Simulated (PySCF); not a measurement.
# Do core-level shifts follow atomic charges?

C4H3BrO.
SMILES with atom numbers: `[O:1]=[C:2]1[CH2:3][CH:4]=[C:5]1[Br:6]`

Binding energies: delta-SCF UKS SCAN, pcX-2 on the ionised atom, pcseg-1 elsewhere, spin-free X2C in PySCF 2.14.0. Charges: PBE0/pcSseg-1 ground-state density, for the ionised atom.

```json
{"atom": "C4", "environment": "alkene CH carbon", "C 1s (eV)": "291.33", "Mulliken (e)": "-0.082", "IAO (e)": "-0.102", "Hirshfeld (e)": "-0.011", "ESP (e)": "+0.226"}
{"atom": "C3", "environment": "sp3 carbon next to a carbonyl", "C 1s (eV)": "291.54", "Mulliken (e)": "-0.166", "IAO (e)": "-0.314", "Hirshfeld (e)": "-0.073", "ESP (e)": "-0.600"}
{"atom": "C5", "environment": "fully substituted alkene carbon", "C 1s (eV)": "292.03", "Mulliken (e)": "-0.102", "IAO (e)": "-0.167", "Hirshfeld (e)": "-0.030", "ESP (e)": "-0.498"}
{"atom": "C2", "environment": "ketone carbonyl carbon", "C 1s (eV)": "293.69", "Mulliken (e)": "+0.300", "IAO (e)": "+0.393", "Hirshfeld (e)": "+0.154", "ESP (e)": "+0.863"}
```

Q: Give the correlation coefficient and slope of binding energy on charge for each scheme.

A: Mulliken: r = 0.95, slope 4.8 eV per e; Hirshfeld: r = 0.92, slope 9.9 eV per e; IAO: r = 0.91, slope 3.2 eV per e; ESP: r = 0.72, slope 1.1 eV per e. On 4 points no scheme stands out.

Q: The point-charge model writes a binding energy as kq + V + constant, with V the potential of the other atoms' charges at the site. What does it give with the IAO charges?

A: V = Σ 14.40 eV Å × q/r over all other atoms: +1.00 eV at C4, +4.85 eV at C3, +1.66 eV at C5, -6.52 eV at C2. Fitting binding energy − V to q gives k = 18.8 eV per e and leaves an rms residual of 0.46 eV, against 0.37 eV for the fit on q alone. The model has no term for differences in relaxation between sites.

Isolated species at its PBE0-D3(BJ)/def2-SVP geometry, gas phase.

Run times: of two timed runs behind this (inputs of 9 atoms), the shorter needed 13 s of wall time and the longer 36 s, on one thread (processor not recorded). Among them: PBE0/pcSseg-1 NMR shielding, 13 s.
